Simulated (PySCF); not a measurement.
Es⁹⁴⁺: fine-structure interval

Es⁹⁴⁺ [He] 2s2 2p1 [2p1/2^1, M_J = 1/2] → Es⁹⁴⁺ [He] 2s2 2p1 [2p3/2^1, M_J = 3/2], as a difference of total energies. Calculation: PySCF 2.14, in an uncontracted even-tempered set (16 s from 100 bohr⁻², ratio 2.4; 14 p from 130 bohr⁻², ratio 2.4; 5 d from 420 bohr⁻², ratio 2.6; 4 f from 630 bohr⁻², ratio 2.6); the two-component X2C-1e Hamiltonian. Correlated levels: nothing frozen; the 26 highest virtual spinors dropped. "Screened" scales the spin-orbit matrix elements by Boettger's factors to mimic the two-electron term; Breit and QED terms are absent.

```json
{"method": "GHF (screened spin-orbit)", "fine-structure interval (cm⁻¹)": "47815000"}
{"method": "GMP2 (screened spin-orbit)", "fine-structure interval (cm⁻¹)": "47786000"}
{"method": "GHF (bare spin-orbit)", "fine-structure interval (cm⁻¹)": "49083000"}
```
